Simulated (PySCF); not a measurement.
Compound: C3H12OSi3.
Atom-mapped SMILES: `[CH3:1][C:2](=[O:3])[SiH2:4][CH:5]([SiH3:6])[SiH3:7]` (hydrogens: H8, H9, H10 on C1; H11, H12 on Si4; H13 on C5; H14, H15, H16 on Si6; H17, H18, H19 on Si7)

Structure used (PBE0-D3(BJ)/def2-SVP), in Å, numbered top down from 1:
```xyz
19
C3H12OSi3 angstrom
C      3.0212   -0.0328   -0.1080
C      1.5966    0.0271    0.3636
O      1.2707    0.6684    1.3418
Si     0.1885   -0.9368   -0.5599
C     -1.4254   -0.1922    0.0199
Si    -1.5667   -0.0720    1.9127
Si    -1.7733    1.4748   -0.7888
H      3.3463   -1.0813   -0.2048
H      3.0926    0.4138   -1.1137
H      3.6771    0.5074    0.5890
H      0.3053   -2.3842   -0.1937
H      0.3862   -0.8236   -2.0411
H     -2.2285   -0.8796   -0.3040
H     -0.6814   -1.0581    2.6020
H     -1.3091    1.3082    2.4110
H     -2.9828   -0.4197    2.2602
H     -1.9781    1.3063   -2.2617
H     -0.6198    2.3994   -0.5740
H     -3.0025    2.0959   -0.2056
```

Computed with PBE0-D3(BJ)/def2-SVP geometry optimisation, gas phase (PySCF 2.14.0).

Take the most abundant isotopes and a rigid rotor. The values belong to one conformer with, in the numbering `[CH3:1][C:2](=[O:3])[SiH2:4][CH:5]([SiH3:6])[SiH3:7]`, C1–C2–Si4–C5 -163°, C2–Si4–C5–Si6 -50°.

Q: What are A, B and C (cm⁻¹)?

A: Ia = 276.17, Ib = 515.03, Ic = 600.42 u·Å²; 505379 MHz·u·Å²/I gives 1830, 981.3 and 841.7 MHz, that is A = 0.06104, B = 0.03273, C = 0.02808 cm⁻¹.

Q: Classify the top.

A: An asymmetric top: κ = (2 × 981.3 − 1830 − 841.7)/(1830 − 841.7) = -0.72.

Q: What does the inertial defect say?

A: Not planar: Δ = Ic − Ia − Ib = -190.79 u·Å². For a rigid frame Δ = −2 Σ m c², so Σ m c² = 95.39 u·Å² lies off the ab plane: 19.85 from hydrogen and 75.54 from heavier atoms. The atom farthest from that plane is 2.41 Å away.

Q: Give the other two planar moments, Paa and Pbb, and the rms extents of the mass along the axes.

A: Paa = Σ m a² = (Ib + Ic − Ia)/2 = 419.64 and Pbb = Σ m b² = (Ia + Ic − Ib)/2 = 180.78 u·Å². With the mass M = 148.02 u, the rms extents √(P/M) along a, b and c are 1.68, 1.11, 0.80 Å.

Q: List the rotational levels J(Ka,Kc) to J = 2 (MHz).

A: Above 0(0,0):
J = 1: 1(0,1) 1823, 1(1,1) 2672, 1(1,0) 2811
J = 2: 2(0,2) 5453, 2(1,2) 6178, 2(1,1) 6597, 2(2,1) 9143, 2(2,0) 9159
Those of J = 1 are B + C, A + C and A + B.

Q: Which types of transition are allowed, and where do some lines up to J = 2 fall?

A: The dipole components are |μa| = 1.53 D, |μb| = 1.53 D, |μc| = 1.44 D. The squared components, which scale the intensities, stand as 1.00 : 1.00 : 0.88 (a : b : c). Some lines, for components of 0.1 D or more:

```
type  branch         J(Ka,Kc)   MHz  lower level (cm⁻¹)
   a       Q  2(1,1) ← 2(1,2)   419               0.206
   c       Q  2(1,2) ← 2(0,2)   725               0.182
   c       Q  2(2,1) ← 2(1,1)  2546               0.220
   b       R  1(1,1) ← 0(0,0)  2672               0.000
   b       R  2(0,2) ← 1(1,1)  2781               0.089
   a       R  2(1,2) ← 1(1,1)  3506               0.089
   a       R  2(0,2) ← 1(0,1)  3630               0.061
   b       R  2(1,2) ← 1(0,1)  4355               0.061
   c       R  2(1,1) ← 1(0,1)  4774               0.061
   c       R  2(2,0) ← 1(1,0)  6347               0.094
   c       R  2(2,1) ← 1(1,1)  6471               0.089
```

Q: Estimate the classical rotational partition function at 25 K, 298.15 K and 500 K.

A: Point group C1, symmetry number σ = 1; q = (√π/σ)·√((kT/h)³/(ABC)), k/h = 20836.6 MHz/K: 17100 at 25 K, 706000 at 298.15 K, 1530000 at 500 K.

Stationary, but not proved a minimum. Constants of a rigid frame at the computed geometry: no zero-point averaging, no centrifugal distortion. A rigid rotor knows nothing of internal rotation, which can split or shift real lines.

Run time: the PBE0-D3(BJ)/def2-SVP geometry optimisation behind this (19 atoms in its input) took 4.8 min of wall time on one thread of Arm Neoverse V2, with a peak memory of 0.73 GiB. The host was shared with other jobs, which can slow a run.
